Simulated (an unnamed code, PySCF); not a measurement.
Reaction R1 + R2 → P1, each structure at its B3LYP-D3(BJ)/def2-TZVP stationary point, reached from a drawn start (curvature not checked).
P1, CH4O2 (SMILES C=O.O) (charge 0, multiplicity 1, Z-matrix in Å and degrees):
```
C
O 1 1.2019
H 1 1.1046 2 122.20
H 1 1.1058 3 115.79 2 179.64
O 1 2.8222 3 82.40 4 90.57
H 5 0.9628 1 132.56 3 -147.44
H 5 0.9643 6 105.50 1 80.47
```
R1, CH2O (SMILES C=O) (charge 0, multiplicity 1):
```xyz
4

O      0.00000     0.00000     1.19296
C      0.00000     0.00000    -0.00589
H      0.00000     0.93875    -0.59353
H      0.00000    -0.93875    -0.59353
```
R2, H2O (SMILES O) (charge 0, multiplicity 1, Z-matrix in Å and degrees):
```
O
H 1 0.9627
H 1 0.9627 2 105.24
```

P less R. No zero-point or thermal terms. One arrangement of each flexible species, with no search for the lowest. No counterpoise correction.

Correlated levels freeze the cores. CBS: X⁻³ extrapolation of the correlation energy, Hartree–Fock from the larger set.

Run with the unnamed code with Gaussian orbitals; PySCF for the D3/D4 terms. All values are computed, each at the level named.

### Question
Predict the reaction energy from CCSD(T)/CBS(aug-cc-pVTZ, aug-cc-pVQZ).

### Answer
-3.1 kcal/mol

### Question
Give the reaction energy at the level revPBE-D4/def2-TZVPPD.

### Answer
-2.7 kcal/mol

### Question
Give the reaction energy at the level BLYP-D3(BJ)/def2-TZVPPD.

### Answer
-2.8 kcal/mol
